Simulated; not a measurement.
Pulling on the C2–H3 bond in CH4MgO (SMILES [CH3][Mg][OH]) (multiplicity 1 held, fragments rigid). Energies count from the point at 1.093 Å.
Geometry at that point (charge 0, multiplicity 1):
```xyz
7

Mg     0.012    -0.082     0.059
C     -0.243     1.594    -1.144
H     -1.027     2.249    -0.755
H     -0.524     1.315    -2.163
H      0.676     2.184    -1.207
O      0.230    -1.508     1.082
H      0.346    -2.273     1.631
```

Restricted levels (R-, RO-) in cc, def2 and unpolarised 6-31G sets keep to the state of the molecule at rest. U- levels take the lowest unrestricted solution at each point, which mixes spins at long bonds. Curves can end on different states.

Correlated levels freeze the cores.

Codes used: unnamed code (Gaussian basis) for Hartree–Fock, density functionals and correlated methods.

Question: One of these levels gives 119.69 kcal/mol for the energy at R = 3.497 Å. Which one is it?
(A) U-CCSD/def2-SVP
(B) R-MP2/def2-SVP
(C) R-CCSD/def2-SVP
(D) R-CCSD(T)/def2-SVP

Answer: C, R-CCSD/def2-SVP. The others give 150.36 (R-MP2/def2-SVP), 108.23 (U-CCSD/def2-SVP), 93.31 (R-CCSD(T)/def2-SVP). With the bond stretched this far a closed-shell reference fails: R-CCSD, like R-MP2, ends too high and R-CCSD(T) falls too low, so these values show the methods breaking down, not the bond's true energy.

Doubts at one or more of the structures used: a restricted determinant that unrestricted orbitals would lower (R-MP2/def2-SVP, R-CCSD/def2-SVP, R-CCSD(T)/def2-SVP); other coupled-cluster roots lie near (R-CCSD/def2-SVP, R-CCSD(T)/def2-SVP); T1 above 0.05 (R-CCSD/def2-SVP, R-CCSD(T)/def2-SVP); a spin-contaminated determinant (U-CCSD/def2-SVP).

The program is a quantum-chemistry and plane-wave code.
